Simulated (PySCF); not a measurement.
Identify the unknown among the candidates.

All candidates are C7H11N.

* Rotational structure: rotational constants A, B, C: 8.437, 0.837, 0.811 GHz [GFN2-xTB]
* NMR, other nuclei: isotropic shieldings of nuclei other than C and H, by class: -146 (1 N) ppm [GIAO PBE0/pcSseg-1]
* 13C NMR: chemical shifts (computed TMS as zero) by class: 162.5 (1 C), 148.4 (1 C), 133.1 (1 C), 65.7 (1 C), 30.8 (2 C), 15.6 (1 C) ppm [GIAO PBE0/pcSseg-1]
* Dipole: 1.28 D [PBE0/pcSseg-1]
* 1H NMR: chemical shifts (computed TMS as zero) by class: 7.84 (1 H), 6.83 (1 H), 6.04 (1 H), 5.82 (1 H), 3.79 (1 H), 2.46 (2 H), 2.30 (2 H), 1.99 (1 H), 1.96 (1 H) ppm [GIAO PBE0/pcSseg-1]

The electronic properties come from PySCF, for the isolated species, density fitting. Levels stand in brackets. One conformer (not necessarily the lowest) at the GFN2-xTB geometry, without solvent, vibrations or thermal averaging. NMR classes are plain means over equivalent atoms (diastereotopic ones count apart unless rotation or inversion swaps them), as if these changed places fast.

Question: Which candidate is it?
A. `[H]/N=C/C(=C)C=C(C)C`
B. `C=CN1C=C(C)CC1`
C. `C=C/C=N/C1CCC1`
D. `C=NC(=C)C/C=C/C`
E. `[H]/N=C\C[C@H]1CCC1=C`

Answer: C. It is `C=C/C=N/C1CCC1`. Numbering: `[CH2:1]=[CH:2]/[CH:3]=[N:4]/[CH:5]1[CH2:6][CH2:7][CH2:8]1`. Its formula, C7H11N, gives 3 degrees of unsaturation: 1 ring and 2 π bonds in the structure found. 7 carbons fall into 6 classes; from least to most shielded: imine carbon [C3] (162.5 ppm), alkene CH carbon [C2] (148.4 ppm), terminal =CH2 carbon [C1] (133.1 ppm), ring sp3 carbon bound to nitrogen [C5] (65.7 ppm), four-membered-ring carbon [C6/C8] (30.8 ppm, 2 C), four-membered-ring carbon [C7] (15.6 ppm). Hydrogen classes from least to most shielded: 1 H on an imine carbon, C3 (7.84 ppm), 1 H on an alkene CH carbon, C2 (6.83 ppm), 1 H on a terminal =CH2 carbon, C1 (6.04 ppm), 1 H on a terminal =CH2 carbon, C1 (5.82 ppm), 1 H on an sp3 carbon bound to nitrogen, C5 (3.79 ppm), 2 H on 2 four-membered-ring carbons, C6/C8 (2.46 ppm), 2 H on 2 four-membered-ring carbons, C6/C8 (2.30 ppm), 1 H on a four-membered-ring carbon, C7 (1.99 ppm), 1 H on a four-membered-ring carbon, C7 (1.96 ppm). The other shieldings belong to: -146 ppm, imine nitrogen [N4]. The optimised geometry has point group Cs and is an asymmetric top.

The others, at the same levels:
- `[H]/N=C/C(=C)C=C(C)C` fails: it has 7 carbon classes against 6; its computed 13C shifts are 174.9 (1 C), 153.4 (1 C), 145.8 (1 C), 133.7 (1 C), 128.2 (1 C), 29.8 (1 C), 22.9 (1 C) ppm, 1H shifts are 11.32 (1 H), 8.43 (1 H), 7.06 (1 H), 5.85 (1 H), 5.83 (1 H), 2.02 (3 H), 1.95 (3 H) ppm and rotational constant A is 3.339 GHz (against 8.437 GHz).
- `C=NC(=C)C/C=C/C` fails: it has 7 carbon classes against 6; its computed 13C shifts are 166.7 (1 C), 152.3 (1 C), 137.3 (1 C), 134.7 (1 C), 94.4 (1 C), 44.0 (1 C), 22.0 (1 C) ppm, 1H shifts are 7.45 (1 H), 7.02 (1 H), 5.66 (1 H), 5.47 (1 H), 4.13 (1 H), 4.05 (1 H), 3.01 (2 H), 1.77 (3 H) ppm and rotational constant A is 3.343 GHz (against 8.437 GHz).
- `[H]/N=C\C[C@H]1CCC1=C` fails: it has 7 carbon classes against 6; its computed 13C shifts are 176.8 (1 C), 161.9 (1 C), 114.1 (1 C), 54.1 (1 C), 40.7 (1 C), 28.9 (1 C), 23.1 (1 C) ppm, 1H shifts are 10.88 (1 H), 7.70 (1 H), 5.28 (1 H), 5.26 (1 H), 3.20 (1 H), 2.83 (1 H), 2.75 (1 H), 2.75 (1 H), 2.12 (1 H), 1.65 (1 H), 1.52 (1 H) ppm and rotational constant A is 4.270 GHz (against 8.437 GHz).
- `C=CN1C=C(C)CC1` fails: it has 7 carbon classes against 6; its computed 13C shifts are 138.4 (1 C), 136.0 (1 C), 114.9 (1 C), 80.8 (1 C), 47.5 (1 C), 37.3 (1 C), 16.5 (1 C) ppm, 1H shifts are 6.45 (1 H), 5.83 (1 H), 3.73 (1 H), 3.52 (2 H), 3.47 (1 H), 2.71 (2 H), 1.83 (3 H) ppm and rotational constant A is 5.763 GHz (against 8.437 GHz).

Each candidate is one conformer, not necessarily the lowest. The conformers computed, where there is a choice (atom-mapped SMILES and torsion angles):
- `[CH2:1]=[CH:2]/[CH:3]=[N:4]/[CH:5]1[CH2:6][CH2:7][CH2:8]1`: C1–C2–C3–N4 179°, C3–N4–C5–C6 131°
- `[H]/[N:4]=[CH:3]/[C:2](=[CH2:1])[CH:5]=[C:6]([CH3:7])[CH3:8]`: C1–C2–C3–N4 175°, C1–C2–C5–C6 39°
- `[CH2:1]=[N:2][C:3](=[CH2:4])[CH2:5]/[CH:6]=[CH:7]/[CH3:8]`: C1–N2–C3–C4 -57°, N2–C3–C5–C6 -78°, C3–C5–C6–C7 102°
- `[H]/[N:8]=[CH:7]\[CH2:6][C@@H:5]1[C:2](=[CH2:1])[CH2:3][CH2:4]1`: C4–C5–C6–C7 71°, C5–C6–C7–N8 -127°

The conformers of `C=CN1C=C(C)CC1` aren't listed.

Cost: 6 timed runs behind this (inputs of 19 atoms) took 21 to 79 s of wall time each (median 49 s), on one thread of various Arm Neoverse and Intel Xeon processors (where recorded). Some hosts were shared with other jobs.
